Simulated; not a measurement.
Ideal-gas functions of CH₃F₃SeZr (`C[Se][Zr]([F])([F])[F]`) at 298.15 K and 1 bar, from a frequency run at PBE0-D4/def2-TZVP.

Molar mass 242.21 g/mol, point group Cs (symmetry number 1), electronic degeneracy 1, moments of inertia 236.93, 549.849, 605.329 u Å². Harmonic wavenumbers (cm⁻¹, unscaled): 48, 63, 77, 114, 121, 152, 165, 168, 301, 588, 663, 671, 682, 904, 926, 1330, 1439, 1476, 3045, 3145, 3197.

Use S(trans) = R[1.5 ln M + 2.5 ln T − 1.1517]; rotational temperatures θ = 24.2544 K / I; S(rot) = R[ln(√π/σ · √(T³/θAθBθC)) + 1.5]; for each mode x = 1.438777 ν̃/T, S = R[x/(eˣ − 1) − ln(1 − e⁻ˣ)] and H = RT x/(eˣ − 1); 1 cm⁻¹ = 0.0119627 kJ/mol; R = 8.31446 J/(mol·K).

By hand: the entropy, in J/(mol·K).

Translation 177.3. Rotation: θ = 0.1024, 0.0441, 0.0401 K, giving 124.1. Vibration, mode by mode: 20.49, 18.25, 16.59, 13.39, 12.90, 11.08, 10.43, 10.28, 5.91, 1.97, 1.48, 1.43, 1.37, 0.58, 0.53, 0.10, 0.06, 0.05, 0.00, 0.00, 0.00, in all 126.9. Electronic 0.0. Sum 428.3 J/(mol·K).

By hand: H − E and G − E in kJ/mol, counted from the electronic energy.

Zero-point energy ½ × 19275 × 0.0119627 = 115.3; thermal vibration 17.8; translation, rotation and pV give 4 RT = 9.9. H − E = 143.0 kJ/mol, and G − E = 143.0 − 298.15 × 428.3/1000 = 15.3 kJ/mol.

Vibration gives 30 % of the entropy, 81.6 J/(mol·K) of it from the modes under 150 cm⁻¹: soft modes count most, and the harmonic formula is weakest for them. The sum counts one conformer and one mirror image; others add a mixing term.

Wall times of runs on this molecule (9 atoms): PBE0-D4/def2-TZVP vibrational analysis, 4.4 min; PBE0-D4/def2-TZVP relaxation, 4.7 min. They ran on 4 threads of Arm Neoverse V1. The hosts were shared, and the program was a development build.
